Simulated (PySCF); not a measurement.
Finite-field polarisability of Nb²⁺ (niobium, charge +2)

[Kr] 4d3, high-spin 4F determinant. Computed with PySCF 2.14 in ANO-RCC-VTZP (7s6p4d2f1g, 68 functions), with scalar relativity by spin-free X2C-1e. Frozen: [Kr]. Energy changes in a uniform field (μhartree):

```tsv
axis	F (au)	HF	MP2	CCSD	CCSD(T)
x	0.0044	-98.823	-99.504	-100.167	-100.203
x	0.0088	-395.354	-398.081	-400.735	-400.878
y	0.0044	-98.823	-99.504	-100.167	-100.203
y	0.0088	-395.354	-398.081	-400.735	-400.878
z	0.0044	-98.823	-99.504	-100.167	-100.203
z	0.0088	-395.354	-398.081	-400.735	-400.878
```

Task: Derive α along x at CCSD(T) from the two fields.

Result: With ΔE = −αF²/2 − γF⁴/24, α = −(16 ΔE(F) − ΔE(2F))/(6F²) = 10.35 bohr³.

Task: And the mean polarisability at each level?

Result: HF 10.21, MP2 10.28, CCSD 10.35, CCSD(T) 10.35 bohr³.

The basis has no added diffuse functions, which lowers α.
